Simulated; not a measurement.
C20H12ClCrN4⁻, that is CrCl porphine with one electron more. The state is a quintet with charge -1. Geometry PBE-D4/def2-SVP, that of the neutral quartet; atoms count from 1.

| atom | x (Å) | y (Å) | z (Å) |
| --- | --- | --- | --- |
| C1 | -0.551 | -4.263 | 0.048 |
| C2 | 0.802 | -4.214 | 0.273 |
| C3 | 1.175 | -2.818 | 0.269 |
| C4 | 2.473 | -2.345 | 0.470 |
| C5 | 2.858 | -1.003 | 0.461 |
| C6 | 4.213 | -0.539 | 0.662 |
| C7 | 4.176 | 0.831 | 0.588 |
| C8 | 2.799 | 1.198 | 0.341 |
| C9 | 2.343 | 2.511 | 0.205 |
| C10 | 1.022 | 2.889 | -0.043 |
| C11 | 0.576 | 4.256 | -0.191 |
| C12 | -0.777 | 4.207 | -0.417 |
| C13 | -1.152 | 2.810 | -0.406 |
| C14 | -2.452 | 2.339 | -0.594 |
| C15 | -2.836 | 0.996 | -0.597 |
| C16 | -4.189 | 0.532 | -0.804 |
| C17 | -4.152 | -0.838 | -0.729 |
| C18 | -2.777 | -1.205 | -0.476 |
| C19 | -2.323 | -2.517 | -0.327 |
| C20 | -0.999 | -2.895 | -0.093 |
| N21 | 0.067 | -2.026 | 0.033 |
| N22 | -1.984 | -0.075 | -0.409 |
| N23 | -0.041 | 2.018 | -0.188 |
| N24 | 2.010 | 0.068 | 0.255 |
| H25 | -1.202 | -5.143 | -0.021 |
| H26 | 1.499 | -5.046 | 0.428 |
| H27 | 3.259 | -3.093 | 0.649 |
| H28 | 5.077 | -1.191 | 0.836 |
| H29 | 5.004 | 1.544 | 0.688 |
| H30 | 3.087 | 3.315 | 0.300 |
| H31 | 1.227 | 5.135 | -0.129 |
| H32 | -1.473 | 5.038 | -0.580 |
| H33 | -3.241 | 3.088 | -0.755 |
| H34 | -5.052 | 1.184 | -0.986 |
| H35 | -4.979 | -1.551 | -0.836 |
| H36 | -3.070 | -3.320 | -0.404 |
| Cr37 | -0.027 | 0.008 | 0.159 |
| Cl38 | -0.390 | 0.117 | 2.321 |

Single mean-field runs in def2-TZVP are fitted with def2-universal-jkfit. At PBE0-D4/def2-TZVP a triplet of charge -1 lies 0.16 eV below the quintet at the same geometry.

Question: Estimate the Mulliken populations of the heavy atoms from the PBE0/def2-TZVP orbitals of the program.

Answer: 
```tsv
atom	charge (e)	spin (α − β)	d electrons
C1	-0.24	0.12	–
C2	-0.22	-0.04	–
C3	0.35	0.13	–
C4	-0.57	-0.10	–
C5	0.35	0.13	–
C6	-0.22	-0.04	–
C7	-0.24	0.12	–
C8	0.39	-0.06	–
C9	-0.66	0.31	–
C10	0.39	-0.06	–
C11	-0.24	0.12	–
C12	-0.22	-0.04	–
C13	0.35	0.13	–
C14	-0.57	-0.10	–
C15	0.35	0.13	–
C16	-0.22	-0.04	–
C17	-0.24	0.12	–
C18	0.39	-0.06	–
C19	-0.66	0.31	–
C20	0.39	-0.06	–
N21	-0.18	-0.05	–
N22	-0.18	-0.05	–
N23	-0.18	-0.05	–
N24	-0.18	-0.05	–
Cr37	0.44	3.24	4.39
Cl38	-0.43	-0.02	–
```
Mulliken values depend strongly on the basis.

Question: Where does the spin sit?

Answer: Summed by element: C 1.01, N -0.18, H -0.05, Cr 3.24, Cl -0.02, of 4 unpaired in all. Largest on single atoms: Cr37 3.24, C19 0.31, C9 0.31.

Question: And the Mayer bond orders between heavy atoms (over 0.3)?

Answer: N21–Cr37 0.66 (2.04 Å); N22–Cr37 0.66 (2.04 Å); N23–Cr37 0.66 (2.04 Å); N24–Cr37 0.66 (2.04 Å); Cr37–Cl38 1.03 (2.20 Å); C1–C2 1.52 (1.37 Å); C1–C20 1.12 (1.45 Å); C2–C3 1.15 (1.45 Å); C3–C4 1.26 (1.40 Å); C3–N21 1.14 (1.38 Å); C4–C5 1.26 (1.40 Å); C5–C6 1.15 (1.45 Å); C5–N24 1.14 (1.38 Å); C6–C7 1.52 (1.37 Å); C7–C8 1.12 (1.45 Å); C8–C9 1.22 (1.40 Å); C8–N24 1.21 (1.38 Å); C9–C10 1.22 (1.40 Å); C10–C11 1.12 (1.45 Å); C10–N23 1.21 (1.38 Å); C11–C12 1.52 (1.37 Å); C12–C13 1.15 (1.45 Å); C13–C14 1.26 (1.40 Å); C13–N23 1.14 (1.38 Å); C14–C15 1.26 (1.40 Å); C15–C16 1.15 (1.45 Å); C15–N22 1.14 (1.38 Å); C16–C17 1.52 (1.37 Å); C17–C18 1.12 (1.45 Å); C18–C19 1.22 (1.40 Å); C18–N22 1.21 (1.38 Å); C19–C20 1.22 (1.40 Å); C20–N21 1.21 (1.38 Å).
